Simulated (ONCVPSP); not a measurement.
## Building the ONCV potential for aluminium (PBE, fully relativistic).

ONCVPSP 4.0.1 was run on this input:

```
# ATOM AND REFERENCE CONFIGURATION
# atsym  z   nc   nv     iexc    psfile
  Al 13.00    1    4        4      upf
#
#   n    l    f
    1    0    2.00
    2    0    2.00
    2    1    6.00
    3    0    2.00
    3    1    1.00
#
# PSEUDOPOTENTIAL AND OPTIMIZATION
# lmax
    1
#
#   l,   rc,      ep,       ncon, nbas, qcut
    0    1.20    0.00    4    9    9.60
    1    1.00    0.00    4    8   10.70
#
# LOCAL POTENTIAL
# lloc, lpopt,  rc(5),   dvloc0
    4    2    0.70    2.00
#
# VANDERBILT-KLEINMAN-BYLANDER PROJECTORs
# l, nproj, debl
    0    2    3.60
    1    2    1.60
#
# MODEL CORE CHARGE
# icmod, fcfact, rcfact
    3    1.75    1.80
#
# LOG DERIVATIVE ANALYSIS
# epsh1, epsh2, depsh
   -5.00    5.00    0.04
#
# OUTPUT GRID
# rlmax, drl
    6.00    0.01
#
# TEST CONFIGURATIONS
# ncnf
    4
# nvcnf
#   n    l    f
    4
    2    0    2.00
    2    1    6.00
    3    0    2.00
    3    1    0.00
#
    4
    2    0    2.00
    2    1    6.00
    3    0    1.00
    3    1    0.00
#
    4
    2    0    2.00
    2    1    6.00
    3    0    0.00
    3    1    0.00
#
    4
    2    0    2.00
    2    1    6.00
    3    0    2.00
    3    1    0.50
#
```

Command:

```bash
oncvpspr.x < Al.dat > Al.out
```

Resulting log (shortened: citation, most of the input echo, consistency checks and plot data are left out):

```
ONCVPSP  (Optimized Norm-Conservinng Vanderbilt PSeudopotential)
relativistic version 4.0.1

#   n    l    f        energy (Ha)
    1    0    2.00    -5.5529921D+01
    2    0    2.00    -3.9746901D+00
    2    1    6.00    -2.5536113D+00    -2.5698286D+00
    3    0    2.00    -2.8490505D-01
    3    1    1.00    -9.9464829D-02    -1.0006443D-01

Reference configufation results
  iterations    25
  all-electron total energy (Ha)   -2.42684909D+02

Begin loop to  construct optimized pseudo wave functions
and semi-local pseudopoentials for all angular momenta

Calculating optimized projector #   1

 for l=   0

    Fraction of norm inside rc  0.962438
    Optimizing pswf for qcut=   9.59 a_B^-1,  ecut=  46.00 Ha
    Residual kinetic energy error=  1.37D-07 Ha

    Energy error per electron        Cutoff
         Ha          eV             Ha
         0.01000     0.27211       20.45
         0.00100     0.02721       27.42
         0.00010     0.00272       33.60
         0.00001     0.00027       38.48

Calculating optimized projector #   2

 for l=   0

    Fraction of norm inside rc  0.051479
    Optimizing pswf for qcut=   9.59 a_B^-1,  ecut=  46.00 Ha
    Residual kinetic energy error=  1.95D-07 Ha

    Energy error per electron        Cutoff
         Ha          eV             Ha
         0.01000     0.27211       13.54
         0.00100     0.02721       19.83
         0.00010     0.00272       25.28
         0.00001     0.00027       29.89

Calculating optimized projector #   1

 for l=   1

    Fraction of norm inside rc  0.892754
    Optimizing pswf for qcut=  10.68 a_B^-1,  ecut=  57.07 Ha
    Residual kinetic energy error=  2.15D-03 Ha

    Energy error per electron        Cutoff
         Ha          eV             Ha
         0.01000     0.27211       49.76
         0.00100     0.02721       81.92
         0.00010     0.00272      201.64
         0.00001     0.00027      273.95

Calculating optimized projector #   2

 for l=   1

    Fraction of norm inside rc  0.018448
    Optimizing pswf for qcut=  10.68 a_B^-1,  ecut=  57.07 Ha
    Residual kinetic energy error=  2.73D-04 Ha

    Energy error per electron        Cutoff
         Ha          eV             Ha
         0.01000     0.27211       37.06
         0.00100     0.02721       50.71
         0.00010     0.00272       64.73
         0.00001     0.00027      155.27

Calculating optimized projector #   1

 for l=   1

    Fraction of norm inside rc  0.894110
    Optimizing pswf for qcut=  10.68 a_B^-1,  ecut=  57.07 Ha
    Residual kinetic energy error=  2.18D-03 Ha

    Energy error per electron        Cutoff
         Ha          eV             Ha
         0.01000     0.27211       49.82
         0.00100     0.02721       82.46
         0.00010     0.00272      201.86
         0.00001     0.00027      274.44

Calculating optimized projector #   2

 for l=   1

    Fraction of norm inside rc  0.018471
    Optimizing pswf for qcut=  10.68 a_B^-1,  ecut=  57.07 Ha
    Residual kinetic energy error=  2.80D-04 Ha

    Energy error per electron        Cutoff
         Ha          eV             Ha
         0.01000     0.27211       37.18
         0.00100     0.02721       50.81
         0.00010     0.00272       65.03
         0.00001     0.00027      156.97

Construct Vanderbilt / Kleinmman-Bylander projectors

B matrix Hermiticity error, ll=  0  kap= -1
   1   2    2.8777D-04

  Orthonormal projector coefficients  1.4510E+00 -1.1593E+00

B matrix Hermiticity error, ll=  1  kap= -2
   1   2    1.3107D-04

  Orthonormal projector coefficients -1.3134E+01 -4.4791E+00

B matrix Hermiticity error, ll=  1  kap=  1
   1   2    1.3233D-04

  Orthonormal projector coefficients -1.3185E+01 -4.5067E+00

 Orthonormal scalar projector coefficients, l =  1
 -1.3151E+01 -4.4883E+00 -5.8606E-06 -1.9273E-07

 Orthonormal spin-orbit projector coefficients, l =  1
  3.7433E-02  1.8298E-02 -2.8985E-03 -1.3431E-04

Model core correction analysis
  based on d2Exc/dn_idn_j

d2excae - all-electron derivatives

   -5.895954D-02   -5.276120D-02   -3.053894D-03   -1.296083D-03
   -5.276163D-02   -5.680345D-02   -3.347062D-03   -1.735674D-03
   -3.053561D-03   -3.346757D-03   -3.247044D-02   -2.406303D-02
   -1.296072D-03   -1.735680D-03   -2.406232D-02   -2.437867D-02

d2excps - pseudofunction derivatives with no core correction

   -8.121174D-02   -7.024611D-02   -4.466092D-03   -1.882826D-03
   -7.024676D-02   -7.215411D-02   -3.994710D-03   -2.039397D-03
   -4.466529D-03   -3.994205D-03   -3.685797D-02   -2.766747D-02
   -1.882892D-03   -2.039450D-03   -2.766550D-02   -2.849266D-02

rms 2nd derivative error    9.387852E-03

rmatch, rhocmatch    0.2157   70.7670

Teter function model core charge with specified parameters

d2excps - pseudofunction derivatives with core correction

   -7.130966D-02   -6.810702D-02   -3.765365D-03   -1.792154D-03
   -6.810632D-02   -7.109196D-02   -3.841385D-03   -1.987591D-03
   -3.764726D-03   -3.840862D-03   -3.680867D-02   -2.766130D-02
   -1.792151D-03   -1.987658D-03   -2.765933D-02   -2.849043D-02

rms 2nd derivative error    7.463967E-03

Pseudoatom total energy  -79.328010

Diagnostic tests using Vanderbilt-Kleinman-Bylander pseudopotentials
  relativistic with J = L +/- 1/2 projectors

   l  kap   rcore       rmatch      e in        delta e    norm test   slope test

   0  -1   1.2009731   1.2374373  -3.9746901   0.0000066   1.0001733   1.0001545
   0  -1   1.2009731   1.2374373  -0.2849050   0.0000046   1.0000299   1.0000238

   1  -2   1.0036768   1.0341506  -2.5536113  -0.0000175   1.0001354   1.0001616
   1   1   1.0036768   1.0341506  -2.5698286  -0.0000070   1.0001451   1.0001462
   1  -2   1.0036768   1.0341506  -0.0994648   0.0000033   1.0000574   1.0000522
   1   1   1.0036768   1.0341506  -0.1000644   0.0000102   1.0001128   1.0001088

Diagnostic tests using Vanderbilt-Kleinman-Bylander pseudopotentials
  relativistic with scalar and spin-orbit non-local projectors

   l  kap   rcore       rmatch      e in        delta e    norm test   slope test

   0  -1   1.2009731   1.2374373  -3.9746901   0.0000066   1.0001733   1.0001545
   0  -1   1.2009731   1.2374373  -0.2849050   0.0000046   1.0000299   1.0000238

   1  -2   1.0036768   1.0341506  -2.5536113  -0.0000175   1.0001354   1.0001616
   1   1   1.0036768   1.0341506  -2.5698286  -0.0000070   1.0001451   1.0001462
   1  -2   1.0036768   1.0341506  -0.0994648   0.0000033   1.0000575   1.0000522
   1   1   1.0036768   1.0341506  -0.1000644   0.0000102   1.0001128   1.0001088

Ghost test for J = L + 1/2

 Testing for bound ghosts
   n   l    E NL Schr. Eq   E Basis Diag.   E Cutoff

   1   0       -3.974683       -3.974681    242.93
   2   0       -0.284900       -0.132599    242.93

   2   1       -2.553629       -2.553370    300.96
   3   1       -0.099462        0.423410    300.96

 Testing for highly-localized positive-energy ghosts
       l    <radius>/rc     E Basis Diag.   E Cutoff

Ghost test for J = L - 1/2

 Testing for bound ghosts
   n   l    E NL Schr. Eq   E Basis Diag.   E Cutoff

   1   0       -3.974683       -3.974681    242.93
   2   0       -0.284900       -0.132599    242.93

   2   1       -2.569836       -2.569585    300.96
   3   1       -0.100054        0.420291    300.96

 Testing for highly-localized positive-energy ghosts
       l    <radius>/rc     E Basis Diag.   E Cutoff

Test configuration 0

   n   l kap    f        eae           eps        diff
   1   0  -1  2.0000  -55.52992096
   2   0  -1  2.0000   -3.97469007   -3.97468349    6.58E-06
   2   1  -2  4.0000   -2.55361134   -2.55362884   -1.75E-05
   2   1   1  2.0000   -2.56982857   -2.56983560   -7.03E-06
   3   0  -1  2.0000   -0.28490505   -0.28490042    4.63E-06
   3   1  -2  0.6667   -0.09946483   -0.09946151    3.32E-06
   3   1   1  0.3333   -0.10006443   -0.10005423    1.02E-05

    Total energies and differences
      AE_ref= -2.42684909E+02  AE_tst= -2.42684909E+02  dif=  0.00E+00
      PS_ref= -7.93280098E+01  PS_tst= -7.93280098E+01  dif= -3.41E-13
      PSP excitation error=  3.41E-13

Test configuration 1

   n   l kap    f        eae           eps        diff
   1   0  -1  2.0000  -55.84186053
   2   0  -1  2.0000   -4.28107682   -4.28073963    3.37E-04
   2   1  -2  4.0000   -2.86041091   -2.85952388    8.87E-04
   2   1   1  2.0000   -2.87665020   -2.87574179    9.08E-04
   3   0  -1  2.0000   -0.54425910   -0.54423386    2.52E-05
   3   1  -2  0.0000   -0.33241185   -0.33241185    0.00E+00
   3   1   1  0.0000   -0.33328751   -0.33328751    0.00E+00

    Total energies and differences
      AE_ref= -2.42684909E+02  AE_tst= -2.42473187E+02  dif=  2.12E-01
      PS_ref= -7.93280098E+01  PS_tst= -7.91163082E+01  dif=  2.12E-01
      PSP excitation error=  2.03E-05

Test configuration 2

   n   l kap    f        eae           eps        diff
   1   0  -1  2.0000  -56.30713714
   2   0  -1  2.0000   -4.73181537   -4.73306434   -1.25E-03
   2   1  -2  4.0000   -3.31128660   -3.31049409    7.93E-04
   2   1   1  2.0000   -3.32759812   -3.32677693    8.21E-04
   3   0  -1  1.0000   -0.87269481   -0.87276131   -6.65E-05
   3   1  -2  0.0000   -0.63177128   -0.63177128    0.00E+00
   3   1   1  0.0000   -0.63300012   -0.63300012    0.00E+00

    Total energies and differences
      AE_ref= -2.42684909E+02  AE_tst= -2.41766666E+02  dif=  9.18E-01
      PS_ref= -7.93280098E+01  PS_tst= -7.84097775E+01  dif=  9.18E-01
      PSP excitation error=  1.03E-05

Test configuration 3

psatom_r: WARNING lschvkbb convergence error n,l,kap,iter=   3   1  -2

ea(ii),et,emin,emax -1.074977E-01 -1.182475E-01 -1.182475E-01 -1.182475E-01
run_config_r: WARNING for fully non-local PS atom,
 WARNING no output for configuration 4

Test configuration 4

   n   l kap    f        eae           eps        diff
   1   0  -1  2.0000  -55.67287569
   2   0  -1  2.0000   -4.11574607   -4.11558572    1.60E-04
   2   1  -2  4.0000   -2.69482857   -2.69449470    3.34E-04
   2   1   1  2.0000   -2.71105305   -2.71070457    3.48E-04
   3   0  -1  2.0000   -0.40768371   -0.40767291    1.08E-05
   3   1  -2  0.3333   -0.20926000   -0.20924547    1.45E-05
   3   1   1  0.1667   -0.20999207   -0.20996913    2.29E-05

    Total energies and differences
      AE_ref= -2.42684909E+02  AE_tst= -2.42608264E+02  dif=  7.66E-02
      PS_ref= -7.93280098E+01  PS_tst= -7.92513706E+01  dif=  7.66E-02
      PSP excitation error=  5.02E-06
```

The run took about 4.1 s on one core of a shared server CPU.
